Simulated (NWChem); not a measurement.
BNH4OCl2; SMILES of its parts N.OB(Cl)Cl

```xyz
9

B     -0.3056    -0.0001     0.1592
Cl     0.7363     1.5354     0.0095
Cl     0.7365    -1.5351     0.0082
O     -1.2466    -0.0010     1.1889
H     -0.8281    -0.0114     2.0540
N     -1.2119     0.0013    -1.1812
H     -1.8047    -0.8320    -1.1909
H     -0.6191     0.0006    -2.0124
H     -1.8017     0.8367    -1.1907
```
Atoms are numbered in this order, from 1.

All runs: NWChem. Pople sets run with spherical d functions. Geometry: optimised at PBE0/def2-SVP. Ions are spin-unrestricted doublets at the neutral geometry; other ion states weren't tried.

Task: Order these by “−ε(HOMO) (eV)”, lowest first: BHandHLYP/6-31G*; PBE0/6-31G*; B3LYP/6-31G*; PBE/6-31G*.

Result: PBE/6-31G* (6.01), B3LYP/6-31G* (7.22), PBE0/6-31G* (7.57), BHandHLYP/6-31G* (8.89)
